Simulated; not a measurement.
BrSi, charge +1, singlet, geometry from GFN2-xTB (a state made from the parent by changing its charge); PBE0/6-311G**.

Here is a job for the program.
Input:
```yaml
crystal:
  periodic: [false, false, false]
  atoms:
    - {symbol: Si, position_ang: [-0.00000000, -0.00000000, -1.52906762]}
    - {symbol: Br, position_ang: [0.00000000, 0.00000000, 0.61162705]}
basis:
  gaussian:
    orbitals: 6-311G__.json
hamiltonian:
  xc: pbe0
total_charge: 1
```
The basis file holds 6-311G** in the JSON format of the Basis Set Exchange.

Q: What does the program print? Leave out banner, timings and long lists.

A: 
```
Functional definition: PBE0
544 factors; integrals over basis functions are off by at most 1.2e-3 eV
mean field evaluation 1: about -77900.0029 eV, gradient 3.2e1 eV
mean field evaluation 2: about -77877.3965 eV, gradient 9.5e1 eV
mean field evaluation 4: about -77903.1067 eV, gradient 4.7e0 eV
mean field evaluation 8: about -77903.1770 eV, gradient 1.6e-2 eV
mean field -77903.17703513 eV, -2862.8889513712 hartree, gradient 4.2e-5 eV, S^2 0.000000; 0 other end points of the search recorded, 0 dependent functions left out
reference -77903.17705548 eV, -2862.8889521188 hartree; 24, 24 occupied and 47, 47 virtual orbitals, 544 factors
Total energy: -77903.17705548 eV, -2862.8889521188 hartree
```
